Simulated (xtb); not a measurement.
xtb input (GFN1-xTB):

```bash
xtb mol.xyz --gfn 1 --sp --chrg 0 --uhf 1
```
mol.xyz:
```
8

C     -1.59583230     0.13556636    -0.07499087
C     -0.31945262    -0.47689888    -0.52507877
N      0.81530058     0.04962629     0.15367919
C      1.73562988     0.48689262     0.71801204
H     -1.61765317     0.81705980     0.76026483
H     -2.51384881    -0.14461706    -0.56974995
H     -0.32715911    -1.56461878    -0.37225552
H     -0.17051277    -0.32856872    -1.60166805
```

Output:

```
           -------------------------------------------------
          |                Calculation Setup                |
           -------------------------------------------------

           -------------------------------------------------
          |                 G F N 1 - x T B                 |
           -------------------------------------------------

        Reference                      10.1021/acs.jctc.7b00118
      * Hamiltonian:
        H0-scaling (s, p, d)           1.850000    2.250000    2.000000
        zeta-weighting                 0.000000
      * Dispersion:
        s8                             2.400000
        a1                             0.630000
        a2                             5.000000
        s9                             0.000000
      * Repulsion:
        kExp                           1.500000
        rExp                           1.000000
      * Coulomb:
        alpha                          2.000000
        third order                    atomic
        anisotropic                    false
      * Halogen bond correction:
        rad-scale                      1.300000
        damping                        0.440000

          ...................................................
          :                      SETUP                      :
          :.................................................:
          :  # basis functions                  24          :
          :  # atomic orbitals                  24          :
          :  # shells                           16          :
          :  # electrons                        21          :
          :  # halogen bonds                     0          :
          :  max. iterations                   250          :
          :  Hamiltonian                  GFN1-xTB          :
          :  restarted?                      false          :
          :  GBSA solvation                  false          :
          :  PC potential                    false          :
          :  electronic temp.          300.0000000     K    :
          :  accuracy                    1.0000000          :
          :  -> integral cutoff          0.2500000E+02      :
          :  -> integral neglect         0.1000000E-07      :
          :  -> SCF convergence          0.1000000E-05 Eh   :
          :  -> wf. convergence          0.2000000E-04 e    :
          :  Broyden damping             0.4000000          :
          :  net charge                          0          :
          :  unpaired electrons                  1          :
          ...................................................

 iter      E             dE          RMSdq      gap      omega  full diag
   1    -11.6557866 -0.116558E+02  0.800E+00    4.43       0.0  T
   2    -11.6836566 -0.278700E-01  0.485E+00    4.51       1.0  T
   3    -11.6822673  0.138926E-02  0.195E+00    3.99       1.0  T
   4    -11.6881571 -0.588984E-02  0.139E-01    4.04       1.0  T
   5    -11.6882100 -0.529016E-04  0.245E-02    4.09       1.4  T
   6    -11.6882118 -0.176647E-05  0.372E-03    4.11       9.5  T
   7    -11.6882119 -0.516545E-07  0.807E-04    4.11      43.8  T
   8    -11.6882119 -0.264513E-08  0.246E-04    4.11     143.9  T
   9    -11.6882119 -0.187114E-09  0.556E-05    4.11     635.5  T
  10    -11.6882119 -0.185096E-11  0.434E-06    4.11    8140.0  T

   *** convergence criteria satisfied after 10 iterations ***

         #    Occupation            Energy/Eh            Energy/eV
      -------------------------------------------------------------
         1        2.0000           -0.7699390             -20.9511
       ...           ...                  ...                  ...
         5        2.0000           -0.5691389             -15.4871
         6        2.0000           -0.5455158             -14.8442
         7        2.0000           -0.5208246             -14.1724
         8        2.0000           -0.4723056             -12.8521
         9        2.0000           -0.4718441             -12.8395
        10        2.0000           -0.4075962             -11.0913
        11        1.0000           -0.3615588              -9.8385 (HOMO)
        12                         -0.2106081              -5.7309 (LUMO)
        13                         -0.2083701              -5.6700
        14                         -0.1384502              -3.7674
        15                         -0.1140114              -3.1024
        16                         -0.0868102              -2.3622
       ...                                ...                  ...
        24                          1.0509275              28.5972
      -------------------------------------------------------------
                  HL-Gap            0.1509508 Eh            4.1076 eV
             Fermi-level           -0.3353305 Eh           -9.1248 eV

 SCC (total)                   0 d,  0 h,  0 min,  0.003 sec
 SCC setup                      ...        0 min,  0.000 sec (  1.699%)
 Dispersion                     ...        0 min,  0.000 sec (  0.969%)
 classical contributions        ...        0 min,  0.000 sec (  0.490%)
 integral evaluation            ...        0 min,  0.001 sec ( 23.633%)
 iterations                     ...        0 min,  0.001 sec ( 29.015%)
 molecular gradient             ...        0 min,  0.001 sec ( 41.652%)
 printout                       ...        0 min,  0.000 sec (  2.410%)

         :::::::::::::::::::::::::::::::::::::::::::::::::::::
         ::                     SUMMARY                     ::
         :::::::::::::::::::::::::::::::::::::::::::::::::::::
         :: total energy             -11.507701494749 Eh    ::
         :: gradient norm              0.013920903124 Eh/a0 ::
         :: HOMO-LUMO gap              4.107579472413 eV    ::
         ::.................................................::
         :: SCC energy               -11.688211864354 Eh    ::
         :: -> electrostatic           0.009058783589 Eh    ::
         :: repulsion energy           0.182649979724 Eh    ::
         :: dispersion energy         -0.002139610119 Eh    ::
         :: halogen bond corr.         0.000000000000 Eh    ::
         :: add. restraining           0.000000000000 Eh    ::
         :: total charge              -0.000000000000 e     ::
         :::::::::::::::::::::::::::::::::::::::::::::::::::::

           -------------------------------------------------
          |                Property Printout                |
           -------------------------------------------------

    * Orbital Energies and Occupations

         #    Occupation            Energy/Eh            Energy/eV
      -------------------------------------------------------------
         1        2.0000           -0.7699390             -20.9511
         2        2.0000           -0.6665040             -18.1365
         3        2.0000           -0.6214509             -16.9105
         4        2.0000           -0.5876272             -15.9901
         5        2.0000           -0.5691389             -15.4871
         6        2.0000           -0.5455158             -14.8442
         7        2.0000           -0.5208246             -14.1724
         8        2.0000           -0.4723056             -12.8521
         9        2.0000           -0.4718441             -12.8395
        10        2.0000           -0.4075962             -11.0913
        11        1.0000           -0.3615588              -9.8385 (HOMO)
        12                         -0.2106081              -5.7309 (LUMO)
        13                         -0.2083701              -5.6700
        14                         -0.1384502              -3.7674
        15                         -0.1140114              -3.1024
        16                         -0.0868102              -2.3622
Note: The following floating-point exceptions are signalling: IEEE_DENORMAL
normal termination of xtb
        17                         -0.0685914              -1.8665
        18                          0.0908307               2.4716
        19                          0.1557998               4.2395
        20                          0.2393928               6.5142
        21                          0.3072932               8.3619
        22                          0.3391622               9.2291
       ...                                ...                  ...
        24                          1.0509275              28.5972
      -------------------------------------------------------------
                  HL-Gap            0.1509508 Eh            4.1076 eV
             Fermi-level           -0.3353305 Eh           -9.1248 eV

  Mulliken/CM5 charges         n(s)   n(p)   n(d)
     1C    -0.11329 -0.21344   1.068  3.045  0.000
     2C     0.12043  0.08187   0.992  2.888  0.000
     3N    -0.16506 -0.37858   1.459  3.706  0.000
     4C    -0.04675  0.06785   1.552  2.494  0.000
     5H     0.05292  0.10847   0.947  0.000  0.000
     6H     0.03965  0.09206   0.960  0.000  0.000
     7H     0.05719  0.12197   0.943  0.000  0.000
     8H     0.05491  0.11982   0.945  0.000  0.000

Wiberg/Mayer (AO) data.
largest (>0.10) Wiberg bond orders for each atom

 ---------------------------------------------------------------------------
     #   Z sym  total        # sym  WBO       # sym  WBO       # sym  WBO
 ---------------------------------------------------------------------------
     1   6 C    3.175 --     2 C    1.077     6 H    0.987     5 H    0.987
     2   6 C    3.959 --     1 C    1.077     3 N    0.954     8 H    0.936
                             7 H    0.930
     3   7 N    3.575 --     4 C    2.598     2 C    0.954
     4   6 C    2.736 --     3 N    2.598
     5   1 H    1.001 --     1 C    0.987
     6   1 H    1.003 --     1 C    0.987
     7   1 H    1.009 --     2 C    0.930
     8   1 H    1.010 --     2 C    0.936
 ---------------------------------------------------------------------------

Topologies differ in total number of bonds
Writing topology from bond orders to xtbtopo.mol

 dipole moment from electron density (au)
     X       Y       Z
  -0.9994  -0.6230  -0.7302  total (Debye):    3.522

           -------------------------------------------------
          | TOTAL ENERGY              -11.507701494749 Eh   |
          | GRADIENT NORM               0.013920903124 Eh/α |
          | HOMO-LUMO GAP               4.107579472413 eV   |
           -------------------------------------------------

------------------------------------------------------------------------
------------------------------------------------------------------------
 total:
 SCF:
```
